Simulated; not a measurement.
Reaction (substitution at a C–C bond): `CC1CCSC1` + `NBCBr` → `CNBCBr` + `C1CCSC1`

Gas-phase electronic energies from the program, PBE0-D4/def2-TZVP geometries. CCSD(T)/CBS adds triple-zeta CCSD(T) − MP2 to the extrapolated MP2 energy (def2 sets, frozen cores). DFT in def2-TZVPP. For Br outer-core shells are correlated without core-valence functions, which leaves a few kJ/mol of doubt a bond. Scalar relativity is left out up to krypton. Each species was taken in one conformer, which may not be the lowest.

Problem. Is it downhill or uphill in electronic energy at CCSD(T)/CBS, and by how much? (Best estimate.)

Solution. The calculation gave: Uphill: ΔE = +0.51 eV.

Problem. What do these levels give: PBE0-D4, B2PLYP, r2SCAN, PBE0, HF/def2-TZVPP, MP2/def2-TZVPP, SCS-MP2/def2-TZVPP, CCSD/def2-TZVPP, HF/def2-QZVPP, SCS-MP2/def2-QZVPP, HF/CBS(def2), MP2/CBS(def2)? (An estimate is asked.)

Solution. The program gave: PBE0-D4 0.49, B2PLYP 0.47, r2SCAN 0.50, PBE0 0.48, HF/def2-TZVPP 0.44, MP2/def2-TZVPP 0.54, SCS-MP2/def2-TZVPP 0.49, CCSD/def2-TZVPP 0.49, HF/def2-QZVPP 0.43, SCS-MP2/def2-QZVPP 0.50, HF/CBS(def2) 0.43, MP2/CBS(def2) 0.55 eV.

Largest T1 diagnostic among the species: 0.010.

In def2-TZVPP, CCSD(T) changes the Hartree–Fock value by +0.06 eV (the triples alone add +0.01 eV) and MP2 changes it by +0.10 eV.

Wall-clock times of runs on species here: CCSD(T)/def2-TZVPP single point (4 runs), 20 s to 7.2 min each. They ran on 2 to 4 threads of various AMD EPYC and Arm Neoverse processors, plus one NVIDIA H100 GPU for one of the runs. Shared hosts and GPUs; development build.
